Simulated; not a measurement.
`N#CB(F)F` + CH₃OH → `COB(F)F` + `C#N` at 298.15 K and 1 bar (ligand exchange at a B–C bond).

Isolated molecules relaxed with PBE0-D4/def2-TZVP; ΔE leaves out vibrations. CCSD(T)/CBS adds triple-zeta CCSD(T) − MP2 to the extrapolated MP2 energy (def2 sets, frozen cores). This one scheme is used for every species. Each species was taken in one conformer, which may not be the lowest.

```json
{"species": "`N#CB(F)F`", "CCSD(T)/CBS energy (Eh)": "-317.24121", "H − E (kJ/mol)": "62.3", "S (J/(mol·K))": "289.7"}
{"species": "CH₃OH", "CCSD(T)/CBS energy (Eh)": "-115.61712", "H − E (kJ/mol)": "146.3", "S (J/(mol·K))": "238.2"}
{"species": "`COB(F)F`", "CCSD(T)/CBS energy (Eh)": "-339.57759", "H − E (kJ/mol)": "155.9", "S (J/(mol·K))": "316.6"}
{"species": "`C#N`", "CCSD(T)/CBS energy (Eh)": "-93.32098", "H − E (kJ/mol)": "52.4", "S (J/(mol·K))": "201.2"}
```

H − E and S are ideal-gas, rigid-rotor, harmonic terms from PBE0-D4/def2-TZVP, for one conformer and one mirror image of each species. 1 Eh = 2625.50 kJ/mol, R = 8.31446 J/(mol·K).

**Question.** By hand: ΔE, ΔH, ΔS and ΔG.

**Answer.** ΔE = (-339.57759) + (-93.32098) − (-317.24121) − (-115.61712) = -0.04024 Eh = -105.7 kJ/mol. Δ(H − E) = 155.9 + 52.4 − 62.3 − 146.3 = -0.3, so ΔH = -106.0 kJ/mol. ΔS = 316.6 + 201.2 − 289.7 − 238.2 = -10.1 J/(mol·K). ΔG = -106.0 − 298.15 × (-10.1)/1000 = -103.0 kJ/mol.

**Question.** By hand: the equilibrium constant, and the temperature at which ΔG would vanish if ΔH and ΔS stayed fixed.

**Answer.** log₁₀ K = −ΔG/(RT ln 10) = 18.0. ΔG = 0 at ΔH/ΔS = 10495 K, far beyond where these terms or the molecules hold.

The number of gas molecules stays the same, so ΔS is small and ΔH decides. A doubt of 5 kJ/mol in ΔE shifts log₁₀ K by 0.9 here. Other conformers and mirror images would add mixing entropy, several J/(mol·K) or more a flexible species. Modes under 60 cm⁻¹, often nearly free rotors, make the harmonic entropy too high. These are equilibria of isolated gas molecules and say nothing of rates. Largest T1 diagnostic: 0.014 (customary marks: 0.02 for closed shells, 0.045 for open ones).

Wall times of runs on species here (3 to 8 atoms): PBE0-D4/def2-TZVP relaxation (4 runs), 1.3 to 45 s each; PBE0-D4/def2-TZVP vibrational analysis (4 runs), 3.6 s to 1.9 min each. They ran on 2 threads (processor not recorded). The program was a development build.
